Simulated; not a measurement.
## Ligand exchange: C3H10AlN + B(CH3)2(OH) → C3H9AlO + B(CH3)2(NH2)

Species: C3H10AlN `C[CH](C)[AlH][NH2]`, singlet; B(CH3)2(OH), singlet; C3H9AlO `C[CH](C)[AlH][OH]`, singlet; B(CH3)2(NH2), singlet. The partners trade NH2 for OH: Al–NH2 and B–OH bonds give way to Al–OH and B–NH2.

Shapes, held fixed at every level: PBE0-D4/def2-TZVP. Flexible molecules stand in one conformer, not always the lowest. Programs: an electronic-structure code. The zero-point and thermal change to 298 K, harmonic and unscaled (PBE0-D4/def2-TZVP), is +1.0 kJ/mol.

```
               level                   kind  ΔH(298 K) (kJ/mol)  less CCSD(T)/CBS estimate
         HF/def2-SVP           Hartree–Fock               -26.8                       +6.9
       HF/def2-TZVPP           Hartree–Fock               -31.9                       +1.8
   PBE-D4/def2-TZVPP                    GGA               -32.6                       +1.1
r2SCAN-D4/def2-TZVPP               meta-GGA               -32.3                       +1.4
        MP2/def2-SVP    perturbation theory               -29.1                       +4.6
    CCSD(T)/def2-SVP  coupled cluster or CI               -27.0                       +6.7
       CCSD/def2-SVP  coupled cluster or CI               -27.5                       +6.2
CCSD(T)/CBS estimate  coupled cluster or CI               -33.7                        0.0
```

The highest level, CCSD(T)/CBS estimate, gives ΔH(298 K) = -33.7 kJ/mol; the levels span -33.7 to -26.8. The column of differences is taken from that level and isn't an error. No measured value is set beside it here. The CBS estimate extrapolates MP2 from def2-TZVPP and def2-QZVPP and adds CCSD(T) − MP2 in the triple-zeta set, cores frozen.

Run times: 20 of the runs behind this (inputs of 11 to 15 atoms) took 2.6 s to 3.3 min of wall time each (median 7.5 s), on 2 to 4 threads of AMD EPYC 7B13 or AMD EPYC 7R13 (where recorded), plus one NVIDIA H100 GPU for 4 of the runs. Some hosts and some GPUs were shared, so the times are rough. The program was a development build.
